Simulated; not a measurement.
Species: Hs16+. Configuration: [Rn] 5f6 (the NIST ground configuration).

Calculated with a radial shooting solver on a logarithmic mesh with Libxc functionals: scalar-relativistic Kohn-Sham, exchange-only LDA, spin-polarised, spherical densities, point nucleus; open shells are filled with parallel spins first (spin-orbit coupling, left out, can overturn this in heavy ions).

Energy parts (eV):
| part | energy |
|---|---|
| total | -1156646.01 |
| kinetic | 1505741.31 |
| electron-nucleus | -3029906.99 |
| Hartree | 383617.55 |
| exchange | -16097.88 |

Orbitals (lengths in bohr, moments of r in powers of bohr; <r^-3> diverges for s and p1/2):
\begin{tabular}{lrrrr}
orbital & occ. & eigenvalue (eV) & <r^2> & <r^-3> \\ \hline
1s up & 1 & -175381.1 & 0.0001582 & - \\
1s down & 1 & -175381.1 & 0.0001582 & - \\
2s up & 1 & -35358.23 & 0.002315 & - \\
2s down & 1 & -35358.11 & 0.002315 & - \\
2p up & 3 & -27171.20 & 0.002342 & 97590 \\
2p down & 3 & -27171.06 & 0.002342 & 97590 \\
3s up & 1 & -9633.616 & 0.01502 & - \\
3s down & 1 & -9631.864 & 0.01501 & - \\
3p up & 3 & -7441.222 & 0.01765 & 25290 \\
3p down & 3 & -7439.314 & 0.01765 & 25290 \\
3d up & 5 & -6036.583 & 0.01498 & 2335 \\
3d down & 5 & -6034.991 & 0.01498 & 2336 \\
4s up & 1 & -2940.876 & 0.06725 & - \\
4s down & 1 & -2939.562 & 0.06725 & - \\
4p up & 3 & -2230.727 & 0.08389 & 7239 \\
4p down & 3 & -2229.490 & 0.08385 & 7239 \\
4d up & 5 & -1695.772 & 0.09032 & 627.8 \\
4d down & 5 & -1694.389 & 0.09022 & 628.0 \\
4f up & 7 & -1185.076 & 0.08228 & 147.4 \\
4f down & 7 & -1183.206 & 0.08217 & 147.4 \\
5s up & 1 & -986.4649 & 0.2592 & - \\
5s down & 1 & -981.3354 & 0.2584 & - \\
5p up & 3 & -748.2177 & 0.3391 & 2090 \\
5p down & 3 & -742.1382 & 0.3384 & 2101 \\
5d up & 5 & -551.0834 & 0.4234 & 164.3 \\
5d down & 5 & -544.7193 & 0.4236 & 164.7 \\
5f up & 6 & -364.4366 & 0.5568 & 30.67 \\
5f down & 0 & -358.2699 & 0.5615 & 30.55 \\
6s up & 1 & -402.6449 & 0.9311 & - \\
6s down & 1 & -398.2259 & 0.9409 & - \\
6p up & 3 & -323.0636 & 1.247 & 610.1 \\
6p down & 3 & -319.9324 & 1.263 & 596.3 \\
\end{tabular}

The highest occupied level is 6p down at -319.93 eV. The configuration is held as typed, so some empty levels lie below it. Spin moment in Bohr magnetons: 6. The density falls to 0.001 e/bohr^3 at r = 2.20 bohr.

Time and hardware: the run behind this took 0.38 s of wall time on one thread (processor not recorded).
